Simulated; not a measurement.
Reaction (hydrogenolysis of a B–F bond): `OCCBF` + H₂ → `BCCO` + H–F

Computed with an electronic-structure code on PBE0-D4/def2-TZVP structures; ΔE is electronic, products minus reactants. CCSD(T)/CBS is the MP2 limit (def2-TZVPP, def2-QZVPP) plus CCSD(T) − MP2 in def2-TZVPP, frozen cores. This one scheme is used for every species. DFT in def2-TZVPP. B3LYP here is the variant with VWN-RPA as its local correlation; programs differ in this. One conformer a species, not always the lowest.

| level | ΔE (kcal/mol) | difference from CCSD(T)/CBS |
| --- | --- | --- |
| PBE-D4 | 33.0 | 1.5 |
| PBE0-D4 | 31.9 | 0.4 |
| B3LYP-D4 | 33.5 | 2.0 |
| ωB97X-V | 33.0 | 1.5 |
| PBE | 32.5 | 1.0 |
| MP2/def2-TZVPP | 32.5 | 1.0 |
| CCSD/def2-TZVPP | 31.6 | 0.1 |
| CCSD(T)/def2-TZVPP | 32.3 | 0.8 |
| HF/CBS(def2) | 30.9 | -0.6 |
| CCSD/CBS(def2) | 30.8 | -0.7 |
| CCSD(T)/CBS | 31.5 | 0 |

Largest T1 diagnostic among the species: 0.012.

From PBE to PBE0 (25 % exact exchange), in def2-TZVPP and without D4, ΔE moves by −1.0 kcal/mol. In def2-TZVPP, CCSD(T) changes the Hartree–Fock value by +1.3 kcal/mol (the triples alone add +0.7 kcal/mol) and MP2 changes it by +1.5 kcal/mol.

CCSD(T)/CBS has its own doubt, a few kJ/mol and more with outer-core shells, so smaller differences from it don't rank the levels.

Wall times of runs on species here (2 to 11 atoms): CCSD(T)/def2-QZVPP single point (2 runs), 0.15 to 0.75 s each on 2 threads; CCSD(T)/def2-TZVPP single point (4 runs), 0.1 to 72 s each on 2 to 4 threads. They ran on Intel Xeon 6975P-C or Intel Xeon Platinum 8259CL (where recorded). Some hosts were shared, and the program was a development build.
